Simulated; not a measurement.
Problem. Method: scalar-relativistic Kohn-Sham, LB94 model potential, spin-polarised, spherical densities, finite nucleus; open shells are filled with parallel spins first (spin-orbit coupling, left out, can overturn this in heavy ions); Fermi nuclear charge, rms radius of each element as measured or else 0.836 A^(1/3) + 0.57 fm; computed with a radial shooting solver on a logarithmic mesh with Libxc functionals. Response by self-consistent Sternheimer equations with the Hartree and adiabatic LDA kernel, the relativistic mass of each level held fixed and spin-orbit coupling left out. For heavy and open-shell atoms this level of theory can miss by tens of per cent. Rank Cs+, Po, Md+, Dy+, W+, In+, La (NIST ground configurations) by static dipole polarisability, largest first.

Solution. La 151.0, Dy+ 51.64, Po 42.10, Md+ 34.44, W+ 30.09, In+ 19.48, Cs+ 15.98 bohr^3.

Run times: 7 timed runs behind this took 2.3 to 9.1 s of wall time each (median 3.1 s), on one thread (processor not recorded).
